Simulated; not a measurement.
Pu1.9+, configuration [Kr] 4d10 4f14 5s2 5p5.1 5d10 5f6 6s2 6p6 7s1 (fractional occupations, a model configuration). All-electron calculation, Dirac Kohn-Sham, PBE, spin-unpolarised, spherical densities, point nucleus; open shells are shared between the two j in proportion to 2j + 1. Program: a radial shooting solver on a logarithmic mesh with Libxc functionals.

Normalised radial functions P(r) = r R(r) (large component), r in bohr:

```
   r/bohr * 5d5/2, o 6s1/2, + 5f5/2 (the largest magnitude, 1.27, reaches the edge; | marks zero, & curves that meet)
 0.002202                             & o
 0.002584                             &  o
 0.003008                             &  o
  0.00353                             &  o
 0.004109                             &  o
 0.004822                             &  o
 0.005659                             &  o
 0.006588                             &  o
 0.007731                             &  o
 0.009072                             & o
  0.01056                             & o
  0.01239                             &o
  0.01454                             &*
  0.01693                            o+*
  0.01987                           o +*
  0.02332                          o  + *
  0.02715                         o   + *
  0.03186                         o   +  *
  0.03738                         o   +    *
  0.04352                         o   +     *
  0.05107                           o |+     *
  0.05993                             o+       *
  0.06977                             | &       *
  0.08188                             |  +o      *
  0.09532                             |   + o   *
   0.1119                             |    +o  *
   0.1313                             |   o* +
   0.1528                             *o      +
   0.1793                       * o   |        +
   0.2104                  *   o      |         +
    0.245              *      o       |         +
   0.2875              *        o     |        +
   0.3374                  *         o|     +
   0.3928                         *   | +  o
   0.4609                         +   |     *    o
   0.5409                    +        |           o   *
   0.6297               +             |        o              *
   0.7389           +                 |o                         *
   0.8671         +          o        |                         *
    1.009         +  o                |                     *
    1.185        o +                  |               *
     1.39        o   +                |         *
    1.618           o   +             |     *
    1.899                o +          |  *
    2.211                     &       |*
    2.595                        &    *
    3.045                          +o *
    3.545                           +o*
     4.16                            +&
    4.881                            +&
    5.683                             &
    6.669                             &
    7.826                             &
    9.111                             &
    10.69                             &
```

5d5/2: eigenvalue -122.28 eV, 2 radial nodes at r = 0.154, 0.418 bohr, <r> = 0.849 bohr, 90 % of the charge inside 1.23 bohr. 6s1/2: eigenvalue -66.325 eV, 5 radial nodes at r = 0.0148, 0.0612, 0.157, 0.346, 0.745 bohr, <r> = 1.40 bohr, 90 % of the charge inside 1.98 bohr. 5f5/2: eigenvalue -20.676 eV, 1 radial node at r = 0.415 bohr, <r> = 1.26 bohr, 90 % of the charge inside 2.02 bohr.

Cost: the calculation behind this needed 0.21 s (wall time) on one thread (processor not recorded).
